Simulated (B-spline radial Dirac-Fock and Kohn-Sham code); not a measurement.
## Form factor and incoherent scattering function of Ra⁷⁷⁺

System: radium as Ra⁷⁷⁺, configuration [Ne] 3s1.

The computed values come from a radial atomic solver: configuration-average Dirac-Fock orbitals. f₀ is the Fourier transform of the spherical electron density, S the Waller-Hartree incoherent function, and s = sin θ/λ.

```tsv
s (Å⁻¹)	f₀	S
0	11.000	0.000
0.05	10.999	0.002
0.1	10.996	0.006
0.15	10.991	0.014
0.2	10.984	0.025
0.25	10.975	0.038
0.3	10.963	0.055
0.35	10.950	0.075
0.4	10.935	0.097
0.45	10.918	0.122
0.5	10.899	0.150
0.6	10.856	0.214
0.7	10.804	0.288
0.8	10.746	0.370
0.9	10.681	0.461
1	10.609	0.559
1.1	10.531	0.663
1.2	10.448	0.772
1.4	10.264	1.004
1.6	10.061	1.247
1.8	9.842	1.496
2	9.611	1.747
2.5	8.995	2.365
3	8.357	2.962
3.5	7.724	3.542
4	7.113	4.110
5	5.983	5.190
6	4.987	6.148
```

f₀ starts at the number of electrons, 11, and has fallen to half at s ≈ 5.48 Å⁻¹. The sum of ⟨r²⟩ over the electrons is 0.05530 bohr².
